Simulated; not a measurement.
`C[O][Al]([SH])[Br]`, relaxed with RKS PBE-D4/def2-SVP from a rough embedded geometry. The force threshold is 0.03 eV/Å; the program also tests the step.

Charge 0, multiplicity 1.

Start:

```xyz
9

C     0.532   -1.326   -0.601
O    -0.643   -1.111    0.131
Al   -0.678    0.605    0.879
S    -1.621    2.266   -0.216
Br    0.257    0.944    3.045
H     0.587   -0.516   -1.427
H     1.422   -1.187    0.074
H     0.542   -2.289   -1.007
H    -0.398    2.615   -0.878
```

| step | energy (eV) | largest force (eV/Å) | largest move (Å) |
| --- | --- | --- | --- |
| 1 | -90592.3295 | 2.882 | 0.000 |
| 2 | -90592.7939 | 1.286 | 0.141 |
| 3 | -90592.9016 | 0.523 | 0.099 |
| 4 | -90592.9566 | 0.470 | 0.112 |
| 5 | -90593.0214 | 0.768 | 0.196 |
| 6 | -90593.0436 | 1.290 | 0.195 |
| 7 | -90593.1163 | 1.194 | 0.177 |
| 8 | -90593.2314 | 0.412 | 0.200 |
| 9 | -90593.2817 | 0.143 | 0.200 |
| 10 | -90593.3021 | 0.226 | 0.200 |
| 11 | -90593.3048 | 0.464 | 0.152 |
| 12 | -90593.3240 | 0.286 | 0.089 |
| 13 | -90593.3332 | 0.144 | 0.060 |
| 14 | -90593.3398 | 0.216 | 0.072 |
| 15 | -90593.3430 | 0.159 | 0.068 |
| 16 | -90593.3445 | 0.081 | 0.046 |
| 17 | -90593.3453 | 0.039 | 0.037 |
| 18 | -90593.3457 | 0.048 | 0.033 |
| 19 | -90593.3460 | 0.044 | 0.013 |
| 20 | -90593.3463 | 0.024 | 0.027 |

End:

```xyz
9

C     0.706   -1.337   -0.596
O     0.007   -0.121   -0.476
Al   -0.424    0.929    0.795
S    -1.574    2.713    0.296
Br    0.163    0.502    2.937
H     1.532   -1.232   -1.334
H     1.151   -1.679    0.366
H     0.029   -2.141   -0.962
H    -1.589    2.367   -1.025
```

Run time 25 s (4 threads of a server CPU on a shared host); peak host memory 0.19 GiB.
